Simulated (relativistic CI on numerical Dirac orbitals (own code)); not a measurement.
## One change at a time: Po LXXVI

Base calculation: Dirac-Coulomb-Breit CI, KLI orbitals optimised for each configuration, a model potential for QED, unscaled Slater integrals.

Configuration list (outside the closed core 1s2): 2s²2p⁵, 2s2p⁶, 2s²2p⁴3s, 2p⁶3s, 2s²2p⁴3p, 2p⁶3p, 2s²2p⁴3d, 2p⁶3d, 2s2p⁵3s, 2s2p⁵3p, 2s2p⁵3d, 2s²2p⁴4s, 2s²2p⁴4p, 2s²2p⁴4d, 2s²2p⁴4f, 2s²2p³3s², 2s²2p³3s3p, 2s²2p⁴5s, 2s²2p³3s3d, 2s²2p⁴5p, 2s2p⁵4s, 2s²2p³3p², 2s²2p⁴5d, 2s²2p⁴5f, 2s²2p⁴5g, 2s2p⁵4p, 2s²2p³3p3d, 2s2p⁵4d, 2s2p⁵4f, 2s2p⁴3s², 2s²2p³3d², 2s2p⁴3s3p, 2s2p⁴3s3d, 2s2p⁴3p², 2s2p⁵5s, 2s2p⁴3p3d. Levels of other configurations are missing.

Variants: (1) one mean potential for all configurations; (2) only the first 3 configurations. Shifts of the energy above 2s²2p⁵ ²P°3/2, in eV, for the lowest level and the first level of each name with at least 55 % of one term (blank where a level changes its place among those of its configuration and J or its character, or is not in the variant):

| Level | Base | Δ(1) | Δ(2) |
| --- | --- | --- | --- |
| 2s²2p⁵ ²P°3/2 | 0.0 | 0.0 | 0.0 |
| 2s²2p⁵ ²P°1/2 | 2518.2 | -0.1 | -0.5 |
| 2s2p⁶ ²S1/2 | 3106.8 | +0.5 | +0.1 |
| 2s²2p⁴3s ⁴P5/2 | 10925.4 | -1.9 | -0.2 |
| 2s²2p⁴3s ²P3/2 | 10938.7 | -2.0 | -0.2 |
| 2s²2p⁴3s ²S1/2 | 11004.8 | -2.1 | +1.7 |
| 2s²2p⁴3p ²P°1/2 | 11168.8 | -2.0 |  |
| 2s²2p⁴3p ⁴D°7/2 | 11806.6 | -1.7 |  |
| 2s²2p⁴3d ²D3/2 | 12056.4 | -2.1 |  |
| 2s²2p⁴3d ⁴F9/2 | 12140.4 | -1.9 |  |
| 2s²2p⁴3d ²P1/2 | 12157.5 | -2.0 |  |
| 2s²2p⁴3s ⁴P3/2 | 13458.5 | -1.3 | 0.0 |
| 2s²2p⁴3s ²P1/2 | 13470.1 | -1.3 | -0.1 |
| 2s²2p⁴3s ²D5/2 | 13478.3 | -1.3 | -0.3 |

At this charge energies of transitions that change n are usually good to better than 1 %, and those within a shell (Δn = 0) to a few per cent.

Ionisation energy from one configuration of each of the two ions, the ground ones as tabulated or assumed: base 21043.5 eV. The NIST ASD value (theoretical) is 21050 ± 100 eV.

LS names give the leading component of a level, which can be under half, so a name can repeat, a term be missing and a line seem to break the LS rules.

Time and hardware: 3 timed runs behind this took 0.07 to 2.9 s of wall time each, on one thread (processor not recorded).
